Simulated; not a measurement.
A set of 12 reactions (substitution), with CCSD(T)/CBS values in kJ/mol:

| reaction | ΔE |
| --- | --- |
| `C[SiH](C)[GeH3]` + `[OH][In]([OH])[SH]` → `C[O][In]([OH])[SH]` + `C[SiH2][GeH3]` | 106.0 |
| `CCCCCCC` + `[OH][GeH2][SeH]` → `C[Se][GeH2][OH]` + `CCCCCC` | 7.4 |
| `C[NH][Zr]([Cl])([Cl])[Cl]` + `S[SiH](Cl)Cl` → `CS[SiH](Cl)Cl` + `[NH2][Zr]([Cl])([Cl])[Cl]` | -24.6 |
| `COC(F)[TeH]` + CH₃OH → `COC(F)OC` + H₂Te | -27.4 |
| `C/N=C(\C)[SiH3]` + `[OH][Ga]([SH])[SH]` → `C[O][Ga]([SH])[SH]` + `CC(=N)[SiH3]` | 30.1 |
| `CC(C)BO` + `CO[SiH2]S` → `CO[SiH2]SC` + `CCBO` | 2.4 |
| `[CH3][AlH][CH2]F` + `[SiH3]SS` → `CSS[SiH3]` + `F[CH2][AlH2]` | 39.6 |
| `C=C[O][AlH2]` + `O=CO` → `C=COC=O` + `[OH][AlH2]` | 12.5 |
| `CC(Cl)CCCl` + HCl → `ClCCl` + `CC(C)Cl` | 41.6 |
| `C[B]1[O][GeH2]1` + `C=C(O)S` → `C=C(O)SC` + `[BH]1[O][GeH2]1` | 61.7 |
| `NC(F)[SiH3]` + `OCF` → `NC(F)OCF` + SiH₄ | 6.2 |
| `N#C[SiH](C#N)C#N` + `[SiH3]S` → `N#CS[SiH3]` + `N#C[SiH2]C#N` | 50.5 |

Isolated molecules relaxed with PBE0-D4/def2-TZVP; ΔE leaves out vibrations. CBS: MP2 limit from def2 TZ/QZ plus the TZ coupled-cluster correction, frozen cores. This one scheme is used for every species. Functionals use def2-TZVPP. B3LYP here is the variant with VWN-RPA as its local correlation; programs differ in this. def2 core potentials past Kr. For Ga, Ge, In, Se, Te, Zr outer-core shells are correlated without core-valence functions, which leaves a few kJ/mol of doubt a bond. Scalar relativity is left out up to krypton. Each species was taken in one conformer, which may not be the lowest.

**Question.** Give the mean, mean absolute and largest difference (level minus CCSD(T)/CBS, kJ/mol) for: PBE-D4, PBE0-D4, ωB97M-V, PBE, r2SCAN, B3LYP, MP2/def2-TZVPP, SCS-MP2/def2-TZVPP, CCSD/def2-TZVPP, CCSD(T)/def2-TZVPP, MP2/def2-QZVPP, SCS-MP2/def2-QZVPP, HF/CBS(def2), MP2/CBS(def2). (Best estimate.)

**Answer.** The program gave:
```csv
level,mean,mean absolute,largest
PBE-D4,-2.6,4.7,-16.7
PBE0-D4,-1.9,3.7,-12.1
ωB97M-V,-1.5,3.0,-11.1
PBE,-2.3,5.1,-16.6
r2SCAN,-2.4,4.7,-10.9
B3LYP,-2.5,5.9,-13.9
MP2/def2-TZVPP,0.5,2.6,4.8
SCS-MP2/def2-TZVPP,-1.1,2.5,-5.8
CCSD/def2-TZVPP,-0.4,4.6,-14.1
CCSD(T)/def2-TZVPP,-0.8,3.5,-10.7
MP2/def2-QZVPP,1.0,2.1,6.7
SCS-MP2/def2-QZVPP,-0.5,1.3,-2.6
HF/CBS(def2),-4.7,9.7,-30.9
MP2/CBS(def2),1.2,3.2,8.4
```

The largest T1 diagnostic in the set is 0.017, for `[BH]1[O][GeH2]1` (customary mark 0.02).

CCSD(T)/CBS is a level of theory with its own doubt, and the functionals carry their triple-zeta basis error, so these figures describe this set and don't rank the functionals.

Wall-clock times of runs on species here (2 to 23 atoms): PBE-D4/def2-TZVPP single point (48 runs), 0.25 to 13 s each on 2 to 4 threads, plus one NVIDIA H100 GPU for 7 of the runs; wB97M-V/def2-TZVPP single point (48 runs), 0.8 to 32 s each on 2 to 4 threads, plus one NVIDIA H100 GPU for 7 of the runs; CCSD(T)/def2-QZVPP single point (8 runs), 0.95 s to 8 min each on 2 to 4 threads, plus one NVIDIA H100 GPU for one of the runs; PBE0-D4/def2-TZVP vibrational analysis (39 runs), 1.5 s to 8.4 min each on 2 to 4 threads, plus one NVIDIA H100 GPU for 4 of the runs. They ran on various AMD EPYC, Arm Neoverse and Intel Xeon processors (where recorded). Some hosts and some GPUs were shared, so the times are rough. The program was a development build.
